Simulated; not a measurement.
Nudged elastic band run: ClH$_{5}$OSi$_{2}$

Input:

```yaml
crystal:
  periodic: [false, false, false]
  atoms:
    - { symbol: Si, position_ang: [-0.862601, 0.515517, -0.125404] }
    - { symbol: Si, position_ang: [0.836945, -1.106509, -0.174131] }
    - { symbol: O, position_ang: [-0.250192, 2.061284, -0.102896] }
    - { symbol: H, position_ang: [0.398205, 2.282119, 0.577754] }
    - { symbol: H, position_ang: [-1.792791, 0.479513, -1.279302] }
    - { symbol: Cl, position_ang: [-1.962743, 0.118955, 1.612689] }
    - { symbol: H, position_ang: [1.68384, -0.956181, -1.394825] }
    - { symbol: H, position_ang: [1.698832, -0.917301, 1.031217] }
    - { symbol: H, position_ang: [0.250505, -2.477498, -0.145201] }
basis:
  gaussian: { orbitals: def2-SVP }
hamiltonian:
  xc: b3lyp
  dispersion: d4
neb:
  order_check: false
  images: 5
  f_tol: 0.03
  max_iterations: 60
  final_atoms:
    - { symbol: Si, position_ang: [-1.40433149, 1.3399854, 0.07064839] }
    - { symbol: Si, position_ang: [1.21095303, -1.00373811, -0.15222958] }
    - { symbol: O, position_ang: [-0.87593024, 2.77085729, 0.1751598] }
    - { symbol: H, position_ang: [0.53860996, 0.31392348, -0.43590041] }
    - { symbol: H, position_ang: [-1.96869198, 0.6804277, -1.12415952] }
    - { symbol: Cl, position_ang: [-1.73599486, 0.10105672, 1.68329828] }
    - { symbol: H, position_ang: [2.35189358, -1.13609509, -1.09774982] }
    - { symbol: H, position_ang: [1.67419115, -0.98756017, 1.25876592] }
    - { symbol: H, position_ang: [0.20930084, -2.07895822, -0.37793205] }
  initial_path:
    images:
      - { positions_ang: [[-0.862601, 0.515517, -0.125404], [0.836945, -1.106509, -0.174131], [-0.250192, 2.061284, -0.102896], [0.398205, 2.282119, 0.577754], [-1.792791, 0.479513, -1.279302], [-1.962743, 0.118955, 1.612689], [1.68384, -0.956181, -1.394825], [1.698832, -0.917301, 1.031217], [0.250505, -2.477498, -0.145201]] }
      - { positions_ang: [[-0.98533861, 0.53377162, -0.09401031], [0.85712896, -1.03899775, -0.15401509], [-0.21120847, 1.96730862, -0.06559148], [0.54485961, 1.84628312, 0.37372007], [-1.92408769, 0.53282732, -1.22858075], [-2.08301224, 0.25777782, 1.63231862], [1.73440295, -0.79238883, -1.31929772], [1.67500114, -0.88004337, 1.0738273], [0.39225436, -2.42663956, -0.21846964]] }
      - { positions_ang: [[-1.10807623, 0.55202625, -0.06261663], [0.87731292, -0.97148649, -0.13389918], [-0.17222494, 1.87333324, -0.02828697], [0.69151421, 1.41044725, 0.16968615], [-2.05538437, 0.58614163, -1.17785949], [-2.20328149, 0.39660063, 1.65194824], [1.7849659, -0.62859666, -1.24377044], [1.65117027, -0.84278573, 1.11643761], [0.53400371, -2.37578112, -0.29173828]] }
      - { positions_ang: [[-1.23081384, 0.57028087, -0.03122294], [0.89749688, -0.90397524, -0.11378328], [-0.1332414, 1.77935786, 0.00901755], [0.83816882, 0.97461137, -0.03434778], [-2.18668106, 0.63945595, -1.12713824], [-2.32355073, 0.53542345, 1.67157787], [1.83552885, -0.46480449, -1.16824317], [1.62733941, -0.8055281, 1.15904791], [0.67575307, -2.32492268, -0.36500692]] }
      - { positions_ang: [[-1.28865306, 0.82684905, 0.00273417], [1.00198226, -0.93722953, -0.12659871], [-0.38080435, 2.10985767, 0.0643983], [0.73831587, 0.75438207, -0.16819866], [-2.11401803, 0.6531132, -1.12614533], [-2.12769878, 0.39063454, 1.67548467], [2.00765043, -0.68856802, -1.14474539], [1.64295666, -0.86620546, 1.19228724], [0.52026899, -2.24293452, -0.3693153]] }
      - { positions_ang: [[-1.34649227, 1.08341722, 0.03669128], [1.10646765, -0.97048382, -0.13941414], [-0.62836729, 2.44035748, 0.11977905], [0.63846292, 0.53415278, -0.30204953], [-2.04135501, 0.66677045, -1.12515243], [-1.93184682, 0.24584563, 1.67939147], [2.17977201, -0.91233155, -1.1212476], [1.6585739, -0.92688281, 1.22552658], [0.36478492, -2.16094637, -0.37362367]] }
      - { positions_ang: [[-1.40433149, 1.3399854, 0.07064839], [1.21095303, -1.00373811, -0.15222958], [-0.87593024, 2.77085729, 0.1751598], [0.53860996, 0.31392348, -0.43590041], [-1.96869198, 0.6804277, -1.12415952], [-1.73599486, 0.10105672, 1.68329828], [2.35189358, -1.13609509, -1.09774982], [1.67419115, -0.98756017, 1.25876592], [0.20930084, -2.07895822, -0.37793205]] }
```

Command:

```bash
$ dft run input.yaml --threads 2 --pin off --max-ram 3072MiB --backend cpu --events-out ev --progress --plain --runs-dir out
```

Output, in part (warnings, iteration lines, the closing report on the highest movable image, with atoms numbered from 0):

```
NEB end point (image 0): max|allowed force component| = 2.169e-2 eV/Å (the criterion of neb.relax_end_points is 1.000e-2)
NEB end point (image 6): max|allowed force component| = 9.353e-3 eV/Å (the criterion of neb.relax_end_points is 1.000e-2)
NEB iter   1: max|band force component| = 5.251e0 eV/Å  barrier→ = 4.1226 eV  barrier← = 2.4120 eV  Δτ_max = 0.2000 Å  (172 SCF iters)
NEB iter   2: max|band force component| = 3.140e0 eV/Å  barrier→ = 3.0279 eV  barrier← = 1.3173 eV  Δτ_max = 0.2000 Å  (137 SCF iters)
NEB iter   3: max|band force component| = 9.476e-1 eV/Å  barrier→ = 2.7243 eV  barrier← = 1.0136 eV  Δτ_max = 0.2000 Å  (129 SCF iters)
NEB iter   4: max|band force component| = 7.616e-1 eV/Å  barrier→ = 2.4974 eV  barrier← = 0.7868 eV  Δτ_max = 0.1018 Å  (124 SCF iters)
NEB iter   5: max|band force component| = 5.339e-1 eV/Å  barrier→ = 2.3660 eV  barrier← = 0.6554 eV  Δτ_max = 0.0722 Å  (124 SCF iters)
NEB iter   6: max|band force component| = 1.519e0 eV/Å  barrier→ = 2.3369 eV  barrier← = 0.6262 eV  CI = image 4  Δτ_max = 0.1998 Å  (118 SCF iters)
NEB iter   7: max|band force component| = 1.091e0 eV/Å  barrier→ = 2.8319 eV  barrier← = 1.1213 eV  CI = image 4  Δτ_max = 0.2000 Å  (129 SCF iters)
NEB iter   8: max|band force component| = 3.945e0 eV/Å  barrier→ = 3.0104 eV  barrier← = 1.2998 eV  CI = image 4  Δτ_max = 0.0977 Å  (127 SCF iters)
NEB iter   9: max|band force component| = 7.068e-1 eV/Å  barrier→ = 2.9818 eV  barrier← = 1.2712 eV  CI = image 4  Δτ_max = 0.0633 Å  (124 SCF iters)
NEB iter  10: max|band force component| = 2.166e-1 eV/Å  barrier→ = 2.9707 eV  barrier← = 1.2600 eV  CI = image 4  Δτ_max = 0.0414 Å  (120 SCF iters)
NEB iter  11: max|band force component| = 8.427e-2 eV/Å  barrier→ = 2.9662 eV  barrier← = 1.2555 eV  CI = image 4  Δτ_max = 0.0427 Å  (112 SCF iters)
NEB iter  12: max|band force component| = 4.139e-2 eV/Å  barrier→ = 2.9649 eV  barrier← = 1.2543 eV  CI = image 4  Δτ_max = 0.0119 Å  (115 SCF iters)
NEB iter  13: max|band force component| = 1.964e-2 eV/Å  barrier→ = 2.9647 eV  barrier← = 1.2541 eV  CI = image 4  Δτ_max = 0.0000 Å  (230 SCF iters)
Total energy: -30396.99900046 eV, -1117.0691094410 hartree
Atom 0 at    -1.100186     0.837985    -0.022249 Å, force    -0.003446     0.006973     0.003301 eV/Å
Atom 1 at     0.996483    -0.794779    -0.080535 Å, force     0.004200     0.001122    -0.003868 eV/Å
Atom 2 at    -0.287430     2.194652    -0.056447 Å, force     0.014518    -0.008621    -0.003475 eV/Å
Atom 3 at     0.534179     0.962068    -0.111261 Å, force    -0.012965     0.010288     0.000961 eV/Å
Atom 4 at    -1.887560     0.294296    -1.153138 Å, force    -0.001521    -0.003101    -0.001405 eV/Å
Atom 5 at    -1.959995     0.127445     1.711407 Å, force     0.003411    -0.003210     0.002231 eV/Å
Atom 6 at     2.023468    -0.712699    -1.156966 Å, force     0.002600     0.002240     0.001695 eV/Å
Atom 7 at     1.616657    -0.989275     1.256611 Å, force    -0.003532     0.002145     0.003867 eV/Å
Atom 8 at     0.064384    -1.919795    -0.387521 Å, force    -0.003265    -0.007837    -0.003305 eV/Å
Dipole moment:    -0.013890    -0.518223    -0.153236 e Å
```

The run converged. Neighbouring images differ by up to 1.8 eV, so the band resolves the path poorly. A vibrational analysis at the climbing image gives one clearly imaginary mode, 1443i cm⁻¹: a first-order saddle point. The orbitals stay closed-shell, which can raise the energy where a bond breaks towards radicals; this wasn't checked here.

Final band (atoms are numbered from 1 in the order of the input):

```json
{"image": "0", "path coordinate (Å)": "0.00", "energy (kJ/mol)": "0.0", "Si1–Si2 (Å)": "2.35", "O3–H4 (Å)": "0.97", "Si2–H4 (Å)": "3.50"}
{"image": "1", "path coordinate (Å)": "0.58", "energy (kJ/mol)": "1.9", "Si1–Si2 (Å)": "2.35", "O3–H4 (Å)": "0.96", "Si2–H4 (Å)": "3.31"}
{"image": "2", "path coordinate (Å)": "1.16", "energy (kJ/mol)": "18.6", "Si1–Si2 (Å)": "2.34", "O3–H4 (Å)": "0.97", "Si2–H4 (Å)": "2.84"}
{"image": "3", "path coordinate (Å)": "1.74", "energy (kJ/mol)": "108.9", "Si1–Si2 (Å)": "2.43", "O3–H4 (Å)": "1.00", "Si2–H4 (Å)": "2.30"}
{"image": "4", "path coordinate (Å)": "2.33", "energy (kJ/mol)": "286.1", "Si1–Si2 (Å)": "2.66", "O3–H4 (Å)": "1.48", "Si2–H4 (Å)": "1.82"}
{"image": "5", "path coordinate (Å)": "3.16", "energy (kJ/mol)": "175.8", "Si1–Si2 (Å)": "3.15", "O3–H4 (Å)": "2.37", "Si2–H4 (Å)": "1.52"}
{"image": "6", "path coordinate (Å)": "3.99", "energy (kJ/mol)": "165.1", "Si1–Si2 (Å)": "3.52", "O3–H4 (Å)": "2.90", "Si2–H4 (Å)": "1.51"}
```

Time of the run: 4.8 min on 2 threads of Intel(R) Xeon(R) Processor @ 2.50GHz (Skylake/Cascade Lake), on a shared host, peak memory 0.21 GiB.
